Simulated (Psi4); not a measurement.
The Psi4 input:
```
memory 2 GB

molecule {
0 2
  O     0.52038037    1.10899932    0.47787017
  C     0.07362476    0.04155692    0.01629218
  N     0.97908963   -0.79537771   -0.38307541
  C    -1.37266602   -0.31112209   -0.09746586
  H    -1.87439289    0.42856119   -0.71790388
  H    -1.47291315   -1.29927869   -0.53410739
  H    -1.82638734   -0.28731230    0.89115672
  H     1.95127056   -0.52892976   -0.29353686
}

set basis cc-pvdz
set reference uhf
set freeze_core true

energy('mp3')
print_variables()
```

Problem. Predict the MP2 correlation energy from MP3/cc-pVDZ (Psi4).

Solution. -0.6140 Eh

Problem. What is the computed SCF-reference <S^2> (MP3/cc-pVDZ)?

Solution. 0.781

Problem. What nuclear repulsion energy does MP3/cc-pVDZ give?

Solution. 114.5858 Eh

Problem. What total energy does MP3/cc-pVDZ give?

Solution. -207.9438 Eh

These values belong to the state on which the SCF converged, which isn't shown to be the lowest.

Problem. Roughly what does it cost on one core?

Solution. around 11 core-seconds (rough).
